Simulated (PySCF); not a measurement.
Parent: `[cH:1]1[cH:2][cH:3][cH:4][cH+:5][cH:6][cH:7]1` (charge +1), [C7H7]+.

Computed, not measured: PBE0-D3(BJ)/def2-SVP geometry optimisation, gas phase (PySCF 2.14.0). One conformer each, not checked by frequencies here.

```json
{"coordinate of the parent": "C1–C2", "value": "1.397 Å"}
{"coordinate of the parent": "C2–C3", "value": "1.397 Å"}
{"coordinate of the parent": "C3–C4", "value": "1.397 Å"}
{"coordinate of the parent": "C4–C5", "value": "1.397 Å"}
{"coordinate of the parent": "C5–C6", "value": "1.397 Å"}
{"coordinate of the parent": "C6–C7", "value": "1.397 Å"}
{"coordinate of the parent": "C1–C7", "value": "1.397 Å"}
{"coordinate of the parent": "C2–C1–C7", "value": "128.6°"}
{"coordinate of the parent": "C1–C2–C3", "value": "128.6°"}
{"coordinate of the parent": "C2–C3–C4", "value": "128.6°"}
{"coordinate of the parent": "C3–C4–C5", "value": "128.6°"}
{"coordinate of the parent": "C4–C5–C6", "value": "128.6°"}
{"coordinate of the parent": "C5–C6–C7", "value": "128.6°"}
{"coordinate of the parent": "C1–C7–C6", "value": "128.6°"}
```

**Question.** How does the shared frame change in `[CH3:1][c:2]1[cH:3][cH:4][cH:5][cH:6][cH:7][cH+:8]1` (charge +1), [C8H9]+? Atoms pair as C1 = C2, C2 = C3, C3 = C4, C4 = C5, C5 = C6, C6 = C7, C7 = C8 (parent first).

**Answer.** 
| parent | relative | value in the relative | change |
| --- | --- | --- | --- |
| C1–C2 | C2–C3 | 1.409 Å | +0.012 |
| C2–C3 | C3–C4 | 1.391 Å | -0.006 |
| C3–C4 | C4–C5 | 1.400 Å | +0.003 |
| C4–C5 | C5–C6 | 1.390 Å | -0.007 |
| C5–C6 | C6–C7 | 1.400 Å | +0.003 |
| C6–C7 | C7–C8 | 1.391 Å | -0.006 |
| C1–C7 | C2–C8 | 1.409 Å | +0.012 |
| C2–C1–C7 | C3–C2–C8 | 124.9° | -3.7 |
| C1–C2–C3 | C2–C3–C4 | 130.3° | +1.7 |
| C2–C3–C4 | C3–C4–C5 | 129.4° | +0.8 |
| C3–C4–C5 | C4–C5–C6 | 127.9° | -0.7 |
| C4–C5–C6 | C5–C6–C7 | 127.9° | -0.7 |
| C5–C6–C7 | C6–C7–C8 | 129.5° | +0.9 |
| C1–C7–C6 | C2–C8–C7 | 130.3° | +1.7 |

Of the parent's bonds, C1–C2 and C1–C7 change most and about equally (+0.012 Å). Bonds of the relative outside the shared frame: C1–C2 1.495 Å. Point group D7h → Cs.

**Question.** How does the shared frame change in `[CH:1]#[C:2][c:3]1[cH:4][cH:5][cH:6][cH+:7][cH:8][cH:9]1` (charge +1), [C9H7]+? Atoms pair as C1 = C3, C2 = C4, C3 = C5, C4 = C6, C5 = C7, C6 = C8, C7 = C9 (parent first).

**Answer.** 
| parent | relative | value in the relative | change |
| --- | --- | --- | --- |
| C1–C2 | C3–C4 | 1.414 Å | +0.017 |
| C2–C3 | C4–C5 | 1.388 Å | -0.009 |
| C3–C4 | C5–C6 | 1.402 Å | +0.005 |
| C4–C5 | C6–C7 | 1.389 Å | -0.008 |
| C5–C6 | C7–C8 | 1.402 Å | +0.005 |
| C6–C7 | C8–C9 | 1.388 Å | -0.009 |
| C1–C7 | C3–C9 | 1.414 Å | +0.017 |
| C2–C1–C7 | C4–C3–C9 | 126.3° | -2.3 |
| C1–C2–C3 | C3–C4–C5 | 129.3° | +0.7 |
| C2–C3–C4 | C4–C5–C6 | 129.4° | +0.8 |
| C3–C4–C5 | C5–C6–C7 | 128.1° | -0.5 |
| C4–C5–C6 | C6–C7–C8 | 128.1° | -0.5 |
| C5–C6–C7 | C7–C8–C9 | 129.4° | +0.8 |
| C1–C7–C6 | C3–C9–C8 | 129.3° | +0.7 |

Of the parent's bonds, C1–C2 and C1–C7 change most and about equally (+0.017 Å). Bonds of the relative outside the shared frame: C1≡C2 1.214, C2–C3 1.419 Å. Point group D7h → C2v.

Timing: 3 timed runs behind this (PBE0-D3(BJ)/def2-SVP geometry optimisation; inputs of 14 to 17 atoms) took 20 to 46 s of wall time each, on one thread of various Arm Neoverse and Intel Xeon processors. The hosts were shared with other jobs, which can slow a run.
